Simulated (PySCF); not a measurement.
Ligands exchanged one at a time, Sn NH2-C2H5. Gas-phase values, no solvent. One relaxed conformer stands for each flexible species; it need not be the lowest. Strings in code marks are SMILES.

These are r2SCAN-D4/def2-TZVP // r2SCAN-D4/def2-SVP (PySCF) values and carry that method's errors. Excitations are Tamm–Dancoff values on a coarser integration grid. The basis has no diffuse functions, so Rydberg states are missing or too high.

```
species                                                           S1 excitation (TDA) (eV)  HOMO–LUMO gap (eV)  HOMO (eV)
----------------------------------------------------------------  ------------------------  ------------------  ---------
1 of 4 NH2 replaced by C2H5 (`[Sn]([CH2]C)([NH2])([NH2])[NH2]`)                       5.38                5.17      -5.85
2 of 4 NH2 replaced by C2H5 (`[Sn]([CH2]C)([CH2]C)([NH2])[NH2]`)                      5.55                5.32      -5.71
4 of 4 NH2 replaced by C2H5 (`C[CH2][Sn]([CH2]C)([CH2]C)[CH2]C`)                      6.48                6.34      -6.08
```
